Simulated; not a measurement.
Species: neutral radon. Configuration: [Rn] (the NIST ground configuration). Calculated with a radial shooting solver on a logarithmic mesh with Libxc functionals: scalar-relativistic Kohn-Sham, PBEsol, spin-polarised, spherical densities, point nucleus.

X-ray form factor f0, the Fourier transform of the density (f0(0) = 86):

sin(theta)/lambda (1/angstrom),f0 (electrons)
0.05,84.654
0.1,81.186
0.15,76.757
0.2,72.269
0.25,68.108
0.3,64.322
0.4,57.607
0.5,51.733
0.6,46.619
0.8,38.479
1,32.329
1.25,26.272
1.5,21.628
2,16.060

Cost: the calculation behind this needed 2.9 s (wall time) on one thread (processor not recorded).
